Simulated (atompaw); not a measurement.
Building the PAW (atompaw) potential for zirconium (Zr) (PBEsol, scalar-relativistic).

atompaw 4.2.0.5 input, output lines left out:

```
Zr 40
GGA-PBESOL scalarrelativistic loggrid 1500 logderivrange -8 5 326
5 5 4 0 0 0
5 0 0
5 1 0
4 2 1
0 0 0
c
c
c
v
v
c
c
v
v
c
v
2
2.80 2.50 2.00 2.55
n
n
y
0.05
n
custom rrkj gramschmidtortho besselshape
3 0 vpsmatchnc
1.55
1.85
2.05
1.90
2.80
2.80
```

All-electron outer shells of the reference configuration (PBEsol, scalar-relativistic, ld1.x):

```json
{"shell": "3d", "level (eV)": "-202.44", "outermost node (bohr)": "–", "outermost maximum (bohr)": "0.35"}
{"shell": "4s", "level (eV)": "-81.50", "outermost node (bohr)": "0.55", "outermost maximum (bohr)": "1.08"}
{"shell": "4p", "level (eV)": "-59.14", "outermost node (bohr)": "0.56", "outermost maximum (bohr)": "1.17"}
{"shell": "4d", "level (eV)": "-28.16", "outermost node (bohr)": "0.58", "outermost maximum (bohr)": "1.49"}
{"shell": "5s", "level (eV)": "-24.09", "outermost node (bohr)": "1.43", "outermost maximum (bohr)": "2.68"}
{"shell": "5p", "level (eV)": "-18.75", "outermost node (bohr)": "1.60", "outermost maximum (bohr)": "3.11"}
```

Question: Does this generation succeed?

Answer: No. atompaw 4.2.0.5 stopped with "atompaw: The overlap operator has at least one negative eigenvalue!": the overlap operator built from these waves and projectors is not positive definite.

The atompaw run behind this lasted 1.4 s of wall time on one thread (processor not recorded).
